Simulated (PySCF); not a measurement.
Run record: excited-state job, `CC1=C[C@@]1(C)B(Cl)Cl`.

Method: TDDFT CAM-B3LYP/def2-SVPD, vertical, gas phase, core orbitals frozen in the response (PySCF 2.14.0, density-fitted response routines). Geometry: GFN2-xTB. The command runs a driver script over a list of jobs; the input below is this job's line of settings and its coordinates in Å.

Command:
```bash
OMP_NUM_THREADS=1 python probes_run.py task.json out
```

Input:
```
{"job": {"kind": "uv", "xc": "CAM-B3LYP", "basis": "def2-SVPD", "nstates": 8, "ntriplets": 3}, "charge": 0, "multiplicity": 1}
C     -2.128858     0.271596     0.343865
C     -0.923866    -0.248834    -0.294154
C     -0.252538    -0.974768    -1.120239
C      0.606294    -0.081902    -0.208978
C      1.304104    -0.770040     0.959497
B      1.238082     1.199737    -0.799546
Cl     2.696853     1.869106    -0.172896
Cl     0.464320     2.018352    -2.117418
H     -2.210359     1.341649     0.151604
H     -2.071673     0.127412     1.422544
H     -3.013011    -0.231888    -0.042546
H     -0.157159    -1.689752    -1.896513
H      2.298844    -1.101841     0.668072
H      1.412578    -0.085192     1.798519
H      0.731975    -1.635648     1.286277
```

Output:
```
coarse grid: 14104 points
cycle   1  E = -1139.2878585071  dE =  1.338e+00  |g| = 3.713e-01  |ddm| = 7.033e+00
cycle   2  E = -1139.3077027559  dE = -1.984e-02  |g| = 3.083e-01  |ddm| = 1.363e+00
cycle   3  E = -1139.3315021283  dE = -2.380e-02  |g| = 4.572e-02  |ddm| = 6.370e-01
cycle   4  E = -1139.3320223433  dE = -5.202e-04  |g| = 2.423e-02  |ddm| = 1.575e-01
cycle   5  E = -1139.3321704617  dE = -1.481e-04  |g| = 7.029e-03  |ddm| = 5.900e-02
cycle   6  E = -1139.3321824198  dE = -1.196e-05  |g| = 2.084e-03  |ddm| = 1.743e-02
cycle   7  E = -1139.3321835038  dE = -1.084e-06  |g| = 7.312e-04  |ddm| = 6.225e-03
final grid: 128344 points
cycle   8  E = -1139.4704632771  dE = -3.618e-05  |g| = 3.927e-03  |ddm| = 9.769e-02
cycle   9  E = -1139.4704642082  dE = -9.311e-07  |g| = 3.555e-03  |ddm| = 1.635e-02
cycle  10  E = -1139.4704674175  dE = -3.209e-06  |g| = 3.622e-04  |ddm| = 6.913e-03
cycle  11  E = -1139.4704674446  dE = -2.712e-08  |g| = 1.944e-04  |ddm| = 1.142e-03
cycle  12  E = -1139.4704674549  dE = -1.026e-08  |g| = 4.915e-05  |ddm| = 4.767e-04
cycle  13  E = -1139.4704674555  dE = -6.030e-10  |g| = 1.511e-05  |ddm| = 1.148e-04
converged SCF energy = -1139.4704674555

Static polarisability (au): isotropic 95.899, principal 84.007 93.799 109.890

Singlet excitations
state   eV       nm        f      main configurations
  1   5.0466    245.7   0.00533   H->L 0.95
  2   5.9671    207.8   0.12216   H-1->L 0.82, H-1->L+2 0.13
  3   6.2942    197.0   0.00314   H-2->L 0.92
  4   6.5711    188.7   0.07758   H->L+2 0.67, H-3->L 0.12
  5   6.7213    184.5   0.08333   H-1->L+2 0.61, H-1->L 0.13, H-3->L 0.09
  6   6.7603    183.4   0.02319   H-3->L 0.43, H->L+1 0.31, H-1->L+2 0.09
  7   6.7977    182.4   0.01279   H->L+1 0.49, H-3->L 0.24, H->L+2 0.16
  8   7.3905    167.8   0.08711   H-4->L 0.68, H-5->L 0.08

Triplet excitations (Tamm-Dancoff, eV): 4.0824 5.0257 5.2569
```

The SCF starts on a coarse grid where the log names one; the energy can jump when the final grid takes over, and dE then counts from the start density on the new grid. H and L stand for HOMO and LUMO; the number after each pair is its weight.

Task: Which computed singlet has the largest oscillator strength, and what do all of them sum to?

Result: State 2 at 5.97 eV (208 nm), f = 0.122; the 8 states sum to 0.415.

Main results: HOMO -8.55 eV, LUMO 0.04 eV; lowest singlet 5.05 eV; lowest triplet 4.08 eV (Tamm–Dancoff); mean polarisability 95.9 au.

Time: 2.2 min (with the writing of density and orbital grids); peak memory 1.1 GiB. Hardware: one thread of an Intel Xeon at 2.50 GHz, on a shared host.

One conformer stands for the species.
Labels such as C1 count atoms from 1, the log's own numbers from 0.
